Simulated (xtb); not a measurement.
CN, charge +1, singlet, from a rough starting geometry (a state made from the parent by changing its charge); GFN2-xTB (xtb).

Here is a job for xtb.
```
$ xtb mol.xyz --gfn 2 --chrg 1 --opt vtight --json

# file mol.xyz
2

C     -0.01331058     0.03238933    -0.55778608
N      0.01537250    -0.02337034     0.58175084
```

### Question
Write the output that xtb gives for this input, abridged.

### Answer

```
   ID    Z sym.   atoms
    1    6 C      1
    2    7 N      2

           -------------------------------------------------
          |                Calculation Setup                |
           -------------------------------------------------

           -------------------------------------------------
          |                 G F N 2 - x T B                 |
           -------------------------------------------------

          ...................................................
          :                      SETUP                      :
          :.................................................:
          :  # basis functions                   8          :
          :  # atomic orbitals                   8          :
          :  # shells                            4          :
          :  # electrons                         8          :
          :  max. iterations                   250          :
          :  Hamiltonian                  GFN2-xTB          :
          :  restarted?                      false          :
          :  GBSA solvation                  false          :
          :  PC potential                    false          :
          :  electronic temp.          300.0000000     K    :
          :  accuracy                    1.0000000          :
          :  -> integral cutoff          0.2500000E+02      :
          :  -> integral neglect         0.1000000E-07      :
          :  -> SCF convergence          0.1000000E-05 Eh   :
          :  -> wf. convergence          0.1000000E-03 e    :
          :  Broyden damping             0.4000000          :
          :  net charge                          1          :
          :  unpaired electrons                  0          :
          ...................................................

 iter      E             dE          RMSdq      gap      omega  full diag
   1     -3.7547102 -0.375471E+01  0.188E+01    3.74       0.0  T
   2     -3.1827085  0.572002E+00  0.217E+01    5.94       1.0  T
   3     -4.3201438 -0.113744E+01  0.763E+00    3.19       1.0  T
   4     -4.2832527  0.368911E-01  0.605E+00    2.96       1.0  T
   5     -4.3338901 -0.506375E-01  0.299E+00    3.02       1.0  T
   6     -4.3523439 -0.184538E-01  0.117E+00    2.98       1.0  T
   7     -4.3546367 -0.229274E-02  0.283E-01    2.97       1.0  T
   8     -4.3548287 -0.192052E-03  0.308E-02    2.97       2.3  T
   9     -4.3548301 -0.132974E-05  0.832E-03    2.97       8.5  T
  10     -4.3548300  0.307758E-07  0.409E-03    2.97      17.3  T
  11     -4.3548301 -0.357168E-07  0.232E-04    2.97     304.6  T
  12     -4.3548301  0.272082E-08  0.108E-03    2.97      65.7  T
  13     -4.3548301 -0.274835E-08  0.172E-05    2.97    4105.9  T

   *** convergence criteria satisfied after 13 iterations ***

         :::::::::::::::::::::::::::::::::::::::::::::::::::::
         ::                     SUMMARY                     ::
         :::::::::::::::::::::::::::::::::::::::::::::::::::::
         :: total energy              -4.250308773581 Eh    ::
         :: gradient norm              0.142732477890 Eh/a0 ::
         :: HOMO-LUMO gap              2.965595434267 eV    ::
         ::.................................................::
         :: SCC energy                -4.354830072230 Eh    ::
         :: -> isotropic ES            0.234119145183 Eh    ::
         :: -> anisotropic ES         -0.014308870731 Eh    ::
         :: -> anisotropic XC          0.017236366346 Eh    ::
         :: -> dispersion             -0.000201798940 Eh    ::
         :: repulsion energy           0.104521298649 Eh    ::
         :: add. restraining           0.000000000000 Eh    ::
         :: total charge               1.000000000000 e     ::
         :::::::::::::::::::::::::::::::::::::::::::::::::::::

      -----------------------------------------------------------
     |                   =====================                   |
[...]
 * total energy  :    -4.2503088 Eh     change       -0.6963319E-12 Eh
 * total energy  :    -4.2539757 Eh     change       -0.3666963E-02 Eh
 * total energy  :    -4.2542255 Eh     change       -0.2497909E-03 Eh
 * total energy  :    -4.2542308 Eh     change       -0.5264095E-05 Eh
 * total energy  :    -4.2542308 Eh     change       -0.4315848E-08 Eh
   *** GEOMETRY OPTIMIZATION CONVERGED AFTER 5 ITERATIONS ***
[...]

   *** convergence criteria satisfied after 3 iterations ***

         :::::::::::::::::::::::::::::::::::::::::::::::::::::
         ::                     SUMMARY                     ::
         :::::::::::::::::::::::::::::::::::::::::::::::::::::
         :: total energy              -4.254230796171 Eh    ::
         :: gradient norm              0.000096249235 Eh/a0 ::
         :: HOMO-LUMO gap              3.279314771018 eV    ::
         ::.................................................::
         :: SCC energy                -4.391138512485 Eh    ::
         :: -> isotropic ES            0.235198507600 Eh    ::
         :: -> anisotropic ES         -0.013788005459 Eh    ::
         :: -> anisotropic XC          0.017532207043 Eh    ::
         :: -> dispersion             -0.000201803242 Eh    ::
         :: repulsion energy           0.136907716314 Eh    ::
         :: add. restraining           0.000000000000 Eh    ::
         :: total charge               1.000000000000 e     ::
         :::::::::::::::::::::::::::::::::::::::::::::::::::::

           -------------------------------------------------
          |                Property Printout                |
           -------------------------------------------------

    * Orbital Energies and Occupations

         #    Occupation            Energy/Eh            Energy/eV
      -------------------------------------------------------------
         1        2.0000           -1.1165438             -30.3827
         2        2.0000           -0.9785491             -26.6277
         3        2.0000           -0.9785491             -26.6277
         4        2.0000           -0.9763705             -26.5684 (HOMO)
         5                         -0.8558579             -23.2891 (LUMO)
         6                         -0.6825367             -18.5728
         7                         -0.6825367             -18.5728
         8                          0.6544051              17.8073
      -------------------------------------------------------------
                  HL-Gap            0.1205126 Eh            3.2793 eV
             Fermi-level           -0.9161142 Eh          -24.9287 eV

     #   Z          covCN         q      C6AA      α(0)
     1   6 C        0.911     0.459    24.469     8.279
     2   7 N        0.911     0.541    13.563     5.327

 Mol. C6AA /au·bohr⁶  :         74.153023
 Mol. C8AA /au·bohr⁸  :       1919.293477
 Mol. α(0) /au        :         13.605169

Wiberg/Mayer (AO) data.
largest (>0.10) Wiberg bond orders for each atom

 ---------------------------------------------------------------------------
     #   Z sym  total        # sym  WBO       # sym  WBO       # sym  WBO
 ---------------------------------------------------------------------------
     1   6 C    3.712 --     2 N    3.712
     2   7 N    3.712 --     1 C    3.712
 ---------------------------------------------------------------------------

Topologies differ in total number of bonds
Writing topology from bond orders to xtbtopo.mol

molecular dipole:
                 x           y           z       tot (Debye)
 q only:        0.004       0.004       0.108
   full:       -0.009       0.030      -0.412       1.050
molecular quadrupole (traceless):
                xx          xy          yy          xz          yz          zz
 q only:       -0.543      -0.002      -0.540       0.041      -0.078       1.084
  q+dip:       -2.019      -0.008      -2.007       0.151      -0.302       4.026
   full:       -1.357      -0.005      -1.349       0.101      -0.205       2.706

optimized geometry written to: xtbopt.xyz

           -------------------------------------------------
          | TOTAL ENERGY               -4.254230796171 Eh   |
          | GRADIENT NORM               0.000096249235 Eh/α |
          | HOMO-LUMO GAP               3.279314771018 eV   |
           -------------------------------------------------

normal termination of xtb
```
